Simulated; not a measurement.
Mt, 109 electrons, occupied as [Rn] 5f14 6d7 7s2 (a chosen configuration; the ground configuration is not known). Calculated with a radial shooting solver on a logarithmic mesh with Libxc functionals: Dirac Kohn-Sham, BLYP, spin-unpolarised, spherical densities, point nucleus; open shells fill j = l - 1/2 first.

X-ray form factor f0, the Fourier transform of the density (f0(0) = 109):

sin(theta)/lambda (1/angstrom)  f0 (electrons)
0.05                                   107.538
0.1                                    103.724
0.15                                    98.714
0.2                                     93.414
0.25                                    88.261
0.3                                     83.396
0.4                                     74.607
0.5                                     67.028
0.6                                     60.572
0.8                                     50.508
1                                       43.267
1.25                                    36.711
1.5                                     31.701
2                                       23.874

Time and hardware: the calculation behind this needed 0.38 s (wall time) on one thread (processor not recorded).
